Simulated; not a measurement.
Harmonic frequencies (cm⁻¹) at PBE0-D4/def2-TZVP from the program: 50, 70, 95, 211, 233, 259, 287, 332, 378, 432, 454, 526, 573, 586, 665, 697, 773, 904, 971, 985, 1045, 1242, 1255, 1404, 1444, 1491, 1494, 1904, 2105, 2151, 2186, 3043, 3049, 3093, 3112, 3123.

Each molecule was computed in one conformer, which needn't be the lowest.

Question: Which molecule is it?
A. `[AlH2][CH2][SiH3]`
B. `BC1(C)C=N1`
C. `C[SiH]1[O][AlH]1`
D. `CC[SiH]1[AlH][SiH2]1`

Answer: D.

Wall-clock times of runs on species here: PBE0-D4/def2-TZVP vibrational analysis (4 runs), 61 s to 6 min each. They ran on 2 to 4 threads of various Arm Neoverse and Intel Xeon processors (where recorded). Some shared hosts; development build.
